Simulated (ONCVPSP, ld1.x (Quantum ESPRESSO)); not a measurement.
## Hardness and transferability of assorted potentials

Generated with ld1.x 7.5 (TM, RRKJ, ultrasoft, PAW), atompaw 4.2 or ONCVPSP 4.0.1. The cutoff is in Ry: for ld1.x and atompaw files where the sum of valence levels is converged to 10 mRy in a Bessel basis, for ONCV files where the hardest occupied wave has 1 mHa per electron of residual kinetic energy. The error is the largest all-electron minus pseudo excitation energy over each file’s own four to seven test configurations (ionisations up to +4, promotions, holes and added fractions of an electron), all of which were solved. The labels leave out finer settings (local radius, basis sizes, second energies), which also bear on the numbers. Spin-polarised tests are not counted. The rows are a selection from randomly drawn settings: files with unsolved tests, undetermined cutoffs or missed reference levels are left out.

A true bound ghost makes a file unfit for plane-wave use even where its test errors are small: the radial tests pick states by their node count and pass the ghost by.

| element | potential | cutoff (Ry) | largest error (meV) | bound ghosts |
| --- | --- | --- | --- | --- |
| Li | ONCV, PBE, scalar-relativistic, rc 1.35/1.45 (sp), local smoothed, core correction no, reference 1s2 2s1, qcut 9.1/6.3, projectors 2/2 | 57 | +1551 | none |
| Li | ONCV, BLYP, scalar-relativistic, rc 0.90/0.95 (sp), local smoothed, core correction no, reference 1s2 2s1, qcut 12.1/10.4, projectors 2/1 | 111 | +433 | none |
| Si | TM, PBEsol, non-relativistic, rc 1.75/1.30 (sp), local s, core correction yes, reference 3s2 3p1 | 55 | +25 | none |
| Ge | ONCV, PBE, scalar-relativistic, rc 1.70/1.70/0.65 (spd), local smoothed, core correction no, reference 3d10 4s2 4p2, qcut 3.9/5.9/16.6, projectors 1/3/1 | 980 | +45 | s, p |
| Sb | ONCV, PBEsol, scalar-relativistic, rc 1.40/1.30/1.30 (spd), local smoothed, core correction no, reference 4s2 4p6 4d10 5s1.5 5p3.5, qcut 7.1/9/14, projectors 2/2/1 | 105 | -3.9 | none |
| Nd | ONCV, PBE, scalar-relativistic, rc 2.30/2.15/3.75 (spd), local smoothed, core correction no, reference 5s2 5p6 5d1, qcut 6.6/7.1/3.4, projectors 2/2/2 | 29 | +61 | s |
| Hf | ONCV, revPBE, fully relativistic, rc 1.90/1.45/2.90/0.65 (spdf), local smoothed, core correction yes, reference 4f14 5s2 5p6 5d2 6s0.5, qcut 7.6/4.6/4.2/31.7, projectors 2/2/2/1 | 710 | -5.8 | s, p3/2, d5/2, p1/2, d3/2 |
| Fr | TM, PBEsol, scalar-relativistic, rc 3.20/4.20/4.20 (spd), local s, core correction yes, reference 6d1 7s0 7p0 | 6 | -9.8 | p |

(1) Fill in the row for Mg: TM, BLYP, non-relativistic, rc 2.20/3.25/3.35 (spd), local s, core correction no, reference 3s2 3p0.

Results:

(1) cutoff 8 Ry, largest error +187 meV, bound ghosts: none.

Time and hardware: 9 timed runs behind this needed 2.9 to 15 s of wall time each (median 3.6 s), on one thread (processor not recorded).
